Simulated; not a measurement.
Values are calculated unless marked as measured or tabulated.
Coulomb parameter of the 6d shell of the bohrium ion Bh2+ in the model configuration [Rn] 5f14 6d2.5 7s1 7p1.5, as a second difference U = [E(n + 0.5) + E(n - 0.5) - 2 E(n)] / (0.5)^2 with all orbitals relaxed. "Bare": the charge of the atom changes with n. "Screened": the 7p shell takes up the change at fixed total charge, which measures U(6d,6d) + U(7p,7p) - 2 U(6d,7p). Code: a radial shooting solver on a logarithmic mesh with Libxc functionals. Model: scalar-relativistic Kohn-Sham, PBE, spin-unpolarised, spherical densities, finite nucleus; Fermi nuclear charge, rms radius 5.97 fm (estimated from 0.836 A^(1/3) + 0.57 fm).

start: configuration [Rn] 5f14 6d2.5 7s1 7p1.5; E - E(n) (eV) 0.000
bare +0.5: configuration [Rn] 5f14 6d3 7s1 7p1.5; E - E(n) (eV) -11.631
bare -0.5: configuration [Rn] 5f14 6d2 7s1 7p1.5; E - E(n) (eV) 14.233
screened +0.5: configuration [Rn] 5f14 6d3 7s1 7p1; E - E(n) (eV) -4.886
screened -0.5: configuration [Rn] 5f14 6d2 7s1 7p2; E - E(n) (eV) 5.250

U(bare) = 10.410 eV, U(screened by 7p) = 1.454 eV, against the Slater integral F0(6d,6d) = 13.043 eV with frozen orbitals.

Timing: 5 timed runs behind this took 0.2 to 0.21 s of wall time each (median 0.21 s), on one thread (processor not recorded).
